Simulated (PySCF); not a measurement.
Match each property card to its molecule.

Structures:
1. `c1ccc(S(C)(=O)=O)s1`
2. `F[C@@H]1CC12C=CC=C2`
3. `C=CP(N)CCC`
4. `FC1=CC=N[N-]1`
5. `Fc1cnc[se]1`

Card P (geometry PBE0-D3(BJ)/def2-SVP):
- Rotational constants A, B, C: 9.810, 3.680, 2.676 GHz
- Largest of the computed one-bond spin–spin couplings (means over like bonds) (B3LYP/pcJ-1): 19F–13C -277.9, 13C–1H +173.6, 13C–1H +171.9, 13C–13C +89.3, 13C–13C +68.0, 15N–15N -21.9, 15N–13C +5.8, 15N–13C +1.8 Hz
- HOMO energy (PBE0/pcSseg-1): -0.99 eV
- 13C chemical shifts (computed TMS as zero) by class (GIAO PBE0/pcSseg-1): 172.3 (1 C), 135.4 (1 C), 78.0 (1 C) ppm

Card Q (geometry GFN2-xTB):
* Rotational constants A, B, C: 4.506, 1.650, 1.441 GHz
* Static isotropic polarisability (wB97X-D/def2-SVPD): 77.2 au
* HOMO energy (wB97X-D/def2-SVPD): -8.25 eV
* Strongest line among the 8 lowest singlet transitions (TDDFT wB97X-D/def2-SVPD): S2 at 6.26 eV (198 nm, f = 0.199)
* Point group: C1

Card R (geometry GFN2-xTB):
* Rotational constants A, B, C: 2.803, 1.380, 1.025 GHz
* Static isotropic polarisability (wB97X-D/def2-SVPD): 96.8 au
* Point group: C1
* Isotropic shieldings of nuclei other than C and H, by class (GIAO PBE0/pcSseg-1): 235 (1 N), 280 (1 P) ppm
* Lowest triplet excitation (Tamm–Dancoff) (TDA wB97X-D/def2-SVPD): 4.15 eV

Card S (geometry GFN2-xTB):
- Rotational constants A, B, C: 2.484, 0.922, 0.796 GHz
- Static isotropic polarisability (wB97X-D/def2-SVPD): 99.0 au
- Strongest line among the 8 lowest singlet transitions (TDDFT wB97X-D/def2-SVPD): S1 at 5.57 eV (223 nm, f = 0.139)
- Lowest singlet excitation (TDDFT wB97X-D/def2-SVPD): 5.57 eV (223 nm, f = 0.139)
- Lowest triplet excitation (Tamm–Dancoff) (TDA wB97X-D/def2-SVPD): 3.78 eV
- Isotropic shieldings of nuclei other than C and H, by class (GIAO PBE0/pcSseg-1): 114 (2 O), 222 (1 S), 270 (1 S) ppm

Card T (geometry PBE0-D3(BJ)/def2-SVP):
* Rotational constants A, B, C: 3.461, 2.900, 1.578 GHz
* Point group: Cs
* Dipole moment (PBE0-D3(BJ)/def2-SVP): 1.31 D

All species are isolated and taken at one optimised geometry, non-relativistic unless stated. Electronic properties by PySCF. NMR classes are plain means over equivalent atoms (diastereotopic ones count apart unless rotation or inversion swaps them), as if these changed places fast.

Which card belongs to which structure?

P = 4, Q = 2, R = 3, S = 1, T = 5. What ties each card to its structure:
- 1 (card S), C5H6O2S2, monoisotopic mass 162.0 u, 9 heavy atoms: an asymmetric top with C = 0.796 GHz, the lowest such constant on the cards; polarisability 99.0 au for 84 electrons, the largest shown.
- 2 (card Q), C7H7F, monoisotopic mass 110.1 u, 8 heavy atoms: an asymmetric top with C = 1.441 GHz; polarisability 77.2 au for 58 electrons, the smallest shown.
- 3 (card R), C5H12NP, monoisotopic mass 117.1 u, 7 heavy atoms: an asymmetric top with C = 1.025 GHz; polarisability 96.8 au for 64 electrons.
- 4 (card P), [C3H2FN2]-, monoisotopic mass 85.0 u, 6 heavy atoms: 3 C in 3 classes; a HOMO at -0.99 eV for the only species of charge -1; the least shielded carbon (172.3 ppm) is an aromatic C–F carbon; an asymmetric top with C = 2.676 GHz, the highest such constant on the cards.
- 5 (card T), C3H2FNSe, monoisotopic mass 150.9 u, 6 heavy atoms: an asymmetric top with C = 1.578 GHz; dipole 1.31 D.

Wall time of the runs: B3LYP/pcJ-1 indirect spin-spin coupling (8 atoms), 19 s; PBE0-D3(BJ)/def2-SVP geometry optimisation (2 runs, 8 atoms), 21 to 31 s each; PBE0/pcSseg-1 NMR shielding (3 runs, 8 to 19 atoms), 6.3 to 37 s each; TDDFT wB97X-D/def2-SVPD (3 runs, 15 to 19 atoms), 28 to 57 s each. They ran on one thread of AMD EPYC 9R45 (where recorded). The times give a sense of scale, and aren't a controlled comparison. Some hosts were shared with other jobs.
